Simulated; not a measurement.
Species: the fermium ion Fm3+. Configuration: [Hg] 5f11 6p4 7s2 (not the ground configuration).

All-electron calculation, scalar-relativistic Kohn-Sham, BLYP, spin-polarised, spherical densities, finite nucleus; open shells are filled with parallel spins first (spin-orbit coupling, left out, can overturn this in heavy ions); Fermi nuclear charge, rms radius 5.89 fm (estimated from 0.836 A^(1/3) + 0.57 fm). Program: a radial shooting solver on a logarithmic mesh with Libxc functionals.

Energy parts (hartree):
total: -34690.3086
kinetic: 42386.2839
electron-nucleus: -89145.5086
Hartree: 12619.2215
exchange-correlation: -550.3054

Orbitals (lengths in bohr, moments of r in powers of bohr):
| orbital | occ. | eigenvalue (hartree) | <1/r> |
|---|---|---|---|
| 1s up | 1 | -5240.874 | 143.7 |
| 1s down | 1 | -5240.870 | 143.7 |
| 2s up | 1 | -1013.964 | 33.95 |
| 2s down | 1 | -1013.961 | 33.95 |
| 2p up | 3 | -815.4499 | 26.91 |
| 2p down | 3 | -815.4463 | 26.91 |
| 3s up | 1 | -263.7335 | 12.40 |
| 3s down | 1 | -263.7147 | 12.40 |
| 3p up | 3 | -209.6592 | 10.45 |
| 3p down | 3 | -209.6391 | 10.46 |
| 3d up | 5 | -168.6048 | 9.594 |
| 3d down | 5 | -168.5884 | 9.594 |
| 4s up | 1 | -71.37836 | 5.436 |
| 4s down | 1 | -71.36404 | 5.436 |
| 4p up | 3 | -53.77466 | 4.666 |
| 4p down | 3 | -53.76203 | 4.666 |
| 4d up | 5 | -38.13657 | 4.208 |
| 4d down | 5 | -38.12257 | 4.208 |
| 4f up | 7 | -22.32143 | 3.869 |
| 4f down | 7 | -22.30160 | 3.870 |
| 5s up | 1 | -17.53583 | 2.516 |
| 5s down | 1 | -17.47830 | 2.520 |
| 5p up | 3 | -11.89039 | 2.136 |
| 5p down | 3 | -11.82050 | 2.139 |
| 5d up | 5 | -6.53739 | 1.795 |
| 5d down | 5 | -6.45561 | 1.800 |
| 6s up | 1 | -3.65149 | 1.086 |
| 6s down | 1 | -3.54363 | 1.085 |
| 6p up | 3 | -2.27209 | 0.8607 |
| 6p down | 1 | -2.17576 | 0.8515 |
| 5f up | 7 | -1.65504 | 1.272 |
| 5f down | 4 | -1.55828 | 1.273 |
| 7s up | 1 | -1.04442 | 0.4600 |
| 7s down | 1 | -1.02403 | 0.4510 |

The highest occupied level is 7s down at -27.865 eV. The electron density at the nucleus is 1.369e+07 e/bohr^3 (large components only). Summed over all electrons, <r^2> = 58.33 bohr^2, which gives a Langevin (diamagnetic) susceptibility term of -46.2 x 10^-6 cm^3/mol.

The run behind this took 0.34 s (wall time) on one thread (processor not recorded).
